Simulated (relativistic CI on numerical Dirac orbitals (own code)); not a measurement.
Mc78+: q coefficients and field-shift factors

These numbers are calculated, not measured: Dirac-Coulomb-Breit CI, orbitals from a KLI potential per configuration, derivatives by finite differences, unscaled Slater integrals, QED left out (own radial code, finite nucleus).

Configuration list (outside the closed core [Ar] 3d10): 4s²4p⁶4d, 4s²4p⁶4f, 4s²4p⁵4d², 4s²4p⁵4d4f, 4s4p⁶4d², 4s4p⁶4d4f. Double excitations out of closed p, d and f shells are left out; levels of such configurations are missing from the list, as are those of other unlisted configurations, and high levels can miss mixing partners.

With x = (α/α₀)² − 1 an excitation energy changes as ω = ω₀ + qx; K = 2q/ω₀ is the relative enhancement. Terms are leading LS components, so labels can repeat. The field-shift factor is F = δν/δ⟨r²⟩ for the transition from the lowest level.

Lowest level 4s²4p⁶4d ²D3/2.

| Level | ω₀ (cm⁻¹) | q (cm⁻¹) | K | F (GHz/fm²) |
| --- | --- | --- | --- | --- |
| 4s²4p⁶4d ²D5/2 | 1503443 | 1.587e+06 | 2.11 | 570 |
| 4s²4p⁵4d² ⁴D°3/2 | 2541048 | 267400 | 0.21 | 656 |
| 4s²4p⁵4d² ⁴D°1/2 | 2583154 | 287900 | 0.223 | 674 |
| 4s²4p⁵4d² ⁴F°5/2 | 2600647 | 272300 | 0.209 | 656 |
| 4s²4p⁵4d² ²G°7/2 | 2610374 | 263700 | 0.202 | 642 |
| 4s²4p⁵4d² ²P°3/2 | 2753415 | 281700 | 0.205 | 670 |
| 4s²4p⁵4d² ⁴D°5/2 | 3995991 | 1.848e+06 | 0.925 | 1220 |
| 4s²4p⁵4d² ⁴G°9/2 | 4038629 | 1.847e+06 | 0.915 | 1200 |
| 4s²4p⁵4d² ⁴F°7/2 | 4058366 | 1.853e+06 | 0.913 | 1210 |
| 4s²4p⁵4d² ⁴D°3/2 | 4092356 | 1.858e+06 | 0.908 | 1230 |
| 4s²4p⁵4d² ⁴P°5/2 | 4096202 | 1.854e+06 | 0.905 | 1220 |
| 4s²4p⁵4d² ²H°11/2 | 4106928 | 1.844e+06 | 0.898 | 1200 |
| 4s²4p⁵4d² ²G°7/2 | 4116732 | 1.848e+06 | 0.898 | 1220 |
| 4s²4p⁵4d² ²S°1/2 | 4152913 | 1.854e+06 | 0.893 | 1230 |
| 4s²4p⁵4d² ²G°7/2 | 4192373 | 1.853e+06 | 0.884 | 1240 |
| 4s²4p⁵4d² ⁴D°5/2 | 4195699 | 1.849e+06 | 0.881 | 1230 |
| 4s²4p⁵4d² ⁴S°3/2 | 4221446 | 1.86e+06 | 0.881 | 1250 |
| 4s²4p⁵4d² ²G°9/2 | 4228246 | 1.849e+06 | 0.875 | 1240 |
| 4s²4p⁵4d² ²F°5/2 | 4259237 | 1.743e+06 | 0.819 | 1260 |
| 4s²4p⁵4d² ²D°3/2 | 4429456 | 1.893e+06 | 0.855 | 1160 |
| 4s²4p⁵4d² ²P°1/2 | 4497568 | 1.865e+06 | 0.829 | 1210 |
| 4s²4p⁶4f ²F°5/2 | 4728067 | 1.738e+06 | 0.735 | 1290 |
| 4s²4p⁶4f ²F°7/2 | 4974599 | 2.123e+06 | 0.853 | 1500 |

At this charge energies of transitions that change n are usually good to better than 1 %, and those within a shell (Δn = 0) to a few per cent.
